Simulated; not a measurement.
Geometry (Å), basis def2-SVP:
```xyz
4

C     -0.59118     0.04683     0.01488
F      0.63603    -0.05038    -0.01601
H     -1.16567    -0.88635     0.02648
H     -1.01155     1.05880     0.02832
```

Output of a run of the program:

```
WARN dft: RAYON_NUM_THREADS=1 ignored (pool sized by the plan → 1); use --threads N
Functional definition: PBE0
integrals: 0.01 GiB planned
422 factors; their error is unknown
mean field: 0.07 GiB planned
mean field evaluation 1: about -3762.8086 eV, gradient 6.0e1 eV
mean field evaluation 2: about -3748.7164 eV, gradient 1.1e2 eV
mean field evaluation 4: about -3768.4135 eV, gradient 2.2e0 eV
mean field evaluation 8: about -3768.4244 eV, gradient 1.8e-2 eV
mean field -3768.42440002 eV, -138.4870423709 hartree, gradient 7.7e-5 eV, S^2 0.000000; 0 other end points of the search recorded, 0 dependent functions left out
reference -3768.42441192 eV, -138.4870428081 hartree; 8, 8 occupied and 30, 30 virtual orbitals, 422 factors
Total energy: -3768.42441192 eV, -138.4870428081 hartree
```

**Question.** Write an input that produces this run.

**Answer.** Several could match; the one computed here: 
Input:
```yaml
crystal:
  periodic: [false, false, false]
  atoms:
    - {symbol: C, position_ang: [-0.59117901, 0.04682750, 0.01488081]}
    - {symbol: F, position_ang: [0.63603258, -0.05038036, -0.01600984]}
    - {symbol: H, position_ang: [-1.16567067, -0.88634511, 0.02648339]}
    - {symbol: H, position_ang: [-1.01154853, 1.05880341, 0.02832029]}
basis:
  gaussian:
    orbitals: def2-SVP
hamiltonian:
  xc: {name: PBE0}
total_charge: 1
```
